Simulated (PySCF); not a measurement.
Species: In(py)H3, C₅H₈InN.
Structure used (PBE0-D3(BJ)/def2-SVP), in Å, numbered top down from 1:
```
atom  x, y, z in Å
In1   -0.001   -0.001   -2.865
N2     0.009   -0.029   -0.482
C3     1.023    0.519    0.191
C4     1.053    0.562    1.581
C5    -0.012    0.012    2.288
C6    -1.067   -0.562    1.581
C7    -1.014   -0.561    0.191
H8     1.837    0.931   -0.413
H9     1.902    1.019    2.094
H10   -0.021    0.028    3.380
H11   -1.921   -1.007    2.095
H12   -1.812   -1.004   -0.411
H13    1.737    0.038   -3.031
H14   -0.884    1.484   -3.097
H15   -0.861   -1.507   -3.058
```

The closed-shell ground state was solved at several levels (PySCF, density fitting, gas phase). Atoms past krypton carry effective core potentials; spin–orbit coupling is left out.

```csv
level,basis functions,total energy (Eh),HOMO (eV),LUMO (eV),gap (eV),dipole (D)
CAM-B3LYP/def2-SVPD,216,-439.8670,-8.42,-0.79,7.63,6.35
KT2/pcSseg-1 (def2-TZVP on In),192,-445.7019,-5.98,-2.73,3.25,6.15
```

(1) Estimate the row for PBE0/pcSseg-1 (def2-TZVP on In), a basis of 192 functions; the other rows only guide the guess.

(2) Over all these levels, which gives the widest orbital gap and which the narrowest?

(3) How far do the dipole and the HOMO energy spread over the levels?

Results:

(1) Total energy -439.8726 Eh, HOMO -7.08 eV, LUMO -1.86 eV, gap 5.22 eV, dipole 6.26 D.

(2) CAM-B3LYP/def2-SVPD (range-separated hybrid) has the widest, 7.63 eV, and KT2/pcSseg-1 (def2-TZVP on In) (GGA) the narrowest, 3.25 eV. Functional and basis both differ between the two, so the spread mixes both effects.

(3) The dipole runs from 6.15 to 6.35 D (mean 6.25 D) and the HOMO from -8.42 to -5.98 eV.

One conformer stands for the species.

Wall time of the runs with 15 atoms in the input: PBE0/pcSseg-1 In:def2-TZVP NMR shielding, 34 s; KT2/pcSseg-1 In:def2-TZVP NMR shielding, 42 s; TDDFT CAM-B3LYP/def2-SVPD, 4.6 min. They ran on one thread of Arm Neoverse V2. The times give a sense of scale, and aren't a controlled comparison. The hosts were shared with other jobs.
